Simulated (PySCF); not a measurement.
A PySCF script (with the pyscf-properties extension) for the NMR shieldings of (MeGaNH)3 ring, on a PBE0-D3(BJ)/def2-SVP geometry:

```python
import basis_set_exchange as bse
import numpy as np
from pyscf import gto, dft
from pyscf.prop import nmr

atoms = """
Ga   -0.660096    1.772535    0.221669
C    -1.341036    3.601307    0.443571
N     0.478286    1.276451   -1.131548
Ga    1.158781   -0.401703   -1.435854
C     2.352858   -0.844958   -2.930794
N     0.616482   -1.640140   -0.192691
Ga   -0.509245   -1.347802    1.228510
C    -1.050149   -2.754153    2.487646
N    -1.087957    0.390491    1.352515
H    -0.862557    4.082585    1.311051
H    -1.134228    4.215442   -0.444971
H    -2.427094    3.598733    0.621853
H     0.740207    1.999913   -1.794690
H     2.531349    0.023590   -3.580885
H     3.324007   -1.197832   -2.550118
H     1.922405   -1.653548   -3.541566
H     0.961335   -2.588074   -0.312623
H    -1.457676   -2.328996    3.416500
H    -1.827964   -3.390468    2.036408
H    -0.198612   -3.402227    2.744758
H    -1.715848    0.604844    2.121688
"""
names = {"Ga": "pcSseg-2", "C": "pcSseg-1", "N": "pcSseg-1", "H": "pcSseg-1"}
basis = {el: gto.basis.parse(bse.get_basis(n, elements=[el], fmt="nwchem")) for el, n in names.items()}
mol = gto.M(atom=atoms, basis=basis, charge=0, verbose=0)
mf = dft.RKS(mol, xc="PBE0")
mf.grids.level = 2
mf.grids.alignment = dft.numint.BLKSIZE   # the property module wants whole blocks of grid points
mf.conv_tol = 1e-9
mf.kernel()

calc = nmr.RKS(mf)   # GIAO
C = mf.mo_coeff
Co = C[:, mf.mo_occ > 0]
resp = mf.gen_response(singlet=True, hermi=2)
def vind(x):   # induced exchange potential for any number of trial vectors
    d = np.einsum("pi,xij,qj->xpq", C, 2 * x.reshape(-1, C.shape[1], Co.shape[1]), Co, optimize=True)
    return np.einsum("xpq,pi,qj->xij", resp(d - d.transpose(0, 2, 1)), C, Co, optimize=True).ravel()
mo1, _ = nmr.rhf.solve_mo1(calc, with_cphf=vind)
sigma = calc.kernel(mo1)
for i, s in enumerate(sigma):   # ppm
    w = np.linalg.eigvalsh((s + s.T) / 2)
    print("%2d %-2s iso %8.1f  s11 %8.1f  s22 %8.1f  s33 %8.1f" % (i, mol.atom_pure_symbol(i), w.mean(), *w))
```

Q: Give the expected output.

A: 
```
 0 Ga iso   1268.0  s11   1131.2  s22   1289.3  s33   1383.4
 1 C  iso    193.9  s11    190.1  s22    192.3  s33    199.4
 2 N  iso    181.8  s11     81.0  s22    227.6  s33    236.7
 3 Ga iso   1267.6  s11   1130.8  s22   1289.1  s33   1383.1
 4 C  iso    194.0  s11    190.6  s22    191.7  s33    199.7
 5 N  iso    184.3  s11     83.8  s22    233.5  s33    235.7
 6 Ga iso   1267.3  s11   1130.2  s22   1289.9  s33   1381.8
 7 C  iso    194.0  s11    189.9  s22    192.7  s33    199.4
 8 N  iso    183.1  s11     82.4  s22    230.8  s33    236.2
 9 H  iso     31.2  s11     25.9  s22     28.2  s33     39.4
10 H  iso     31.4  s11     25.3  s22     29.2  s33     39.7
11 H  iso     31.3  s11     25.6  s22     28.7  s33     39.5
12 H  iso     28.9  s11     21.0  s22     28.9  s33     36.9
13 H  iso     31.4  s11     25.3  s22     29.2  s33     39.8
14 H  iso     31.2  s11     25.8  s22     28.5  s33     39.4
15 H  iso     31.2  s11     25.7  s22     28.6  s33     39.4
16 H  iso     29.0  s11     20.9  s22     29.1  s33     36.9
17 H  iso     31.4  s11     25.3  s22     29.2  s33     39.7
18 H  iso     31.2  s11     26.0  s22     28.2  s33     39.4
19 H  iso     31.3  s11     25.5  s22     28.8  s33     39.6
20 H  iso     29.0  s11     21.0  s22     29.0  s33     36.9
```

These numbers come from an equivalent density-fitted implementation of the same equations, which agrees with the script to about 0.01 ppm for H and up to a few tenths of a ppm for heavy atoms, so last digits may differ.

Q: Turn these shieldings into chemical shifts. Shifts are taken against calculated references (same method and geometry level): 71Ga (1817.03 ppm) vs [Ga(H2O)6]3+; 13C (184.41 ppm), 1H (31.27 ppm) against TMS; 15N (265.67 ppm) against NH3.

A: Averaging equivalent atoms: Ga 0/3/6: 549; C 1/4/7: -9.6; N 2/5/8: 82.6; H 12/16/20: 2.31; H 9/10/11/13/14/15/17/18/19: -0.03 ppm. Experimental scales use liquid or dissolved standards, which lie at an offset from isolated NH3 (liquid NH3: subtract about 20 ppm).

Relativistic effects, spin–orbit coupling among them, are left out; they matter for Ga and for the light atoms bonded to it.

Size and cost of the density-fitted run: 351 basis functions; peak memory 3 GiB.

Time and hardware: the PBE0/pcSseg-1 Ga:pcSseg-2 NMR shielding run behind this (21 atoms in its input) took 55 s on 2 threads of AMD EPYC 9R45. The host was shared, so the time is rough.
